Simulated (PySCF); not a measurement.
Predicted microwave data (PBE0/pcSseg-1 in PySCF (dipole) on a GFN2-xTB geometry, gas phase) for one isomer of C6H12O:

```
Rotational constants : A = 4331, B = 2241, C = 1632 MHz
Dipole components    : |μa| = 1.42 D, |μb| = 0.00 D, |μc| = 1.00 D
Inertial defect      : -32.46 u·Å²
κ                    : -0.55
```

Question: Which structure is it? (One computed conformer of each.)
A. `[CH2:1]=[CH:2][O:3][CH2:4][CH2:5][CH2:6][CH3:7]` with C1–C2–O3–C4 0°, C2–O3–C4–C5 180°, O3–C4–C5–C6 180°, C4–C5–C6–C7 180° (butyl vinyl ether)
B. `[OH:1][CH2:2][CH:3]1[CH2:4][CH2:5][CH2:6][CH2:7]1` with H–O1–C2–C3 -55°, O1–C2–C3–C4 -60°, C2–C3–C4–C5 -156°, C3–C4–C5–C6 42°, C4–C5–C6–C7 -35°, C5–C6–C7–C3 14°
C. `[OH:1][CH:2]1[CH2:3][CH2:4][CH2:5][CH2:6][CH2:7]1` with H–O1–C2–C3 -62°, O1–C2–C3–C4 -178°, C2–C3–C4–C5 -58°, C3–C4–C5–C6 57°, C4–C5–C6–C7 -57°

Answer: C. It is OC1CCCCC1, an asymmetric top, point group Cs. The candidates at the same level (rigid rotor, commonest isotopes):

```json
{"SMILES": "OC1CCCCC1", "A (MHz)": "4331", "B (MHz)": "2241", "C (MHz)": "1632", "μa (D)": "1.42", "μb (D)": "0.00", "μc (D)": "1.00", "Δ (u·Å²)": "-32.46", "point group": "Cs", "rotor": "asymmetric top"}
{"SMILES": "C=COCCCC", "A (MHz)": "10715", "B (MHz)": "927.1", "C (MHz)": "871.8", "μa (D)": "0.83", "μb (D)": "0.72", "μc (D)": "0.00", "Δ (u·Å²)": "-12.60", "point group": "Cs", "rotor": "near-prolate asymmetric top"}
{"SMILES": "OCC1CCCC1", "A (MHz)": "5541", "B (MHz)": "1709", "C (MHz)": "1420", "μa (D)": "1.02", "μb (D)": "0.59", "μc (D)": "1.23", "Δ (u·Å²)": "-31.11", "point group": "C1", "rotor": "asymmetric top"}
```

`OCC1CCCC1` has A 28 % too high; `C=COCCCC` has A 147 % too high. In the right answer the mirror of this Cs structure is the ac plane, so μb vanishes by symmetry. No structure here is proved a minimum.

Cost: 3 timed runs behind this (PBE0/pcSseg-1 NMR shielding; inputs of 19 atoms) took 23 to 32 s of wall time each, on one thread (processor not recorded).
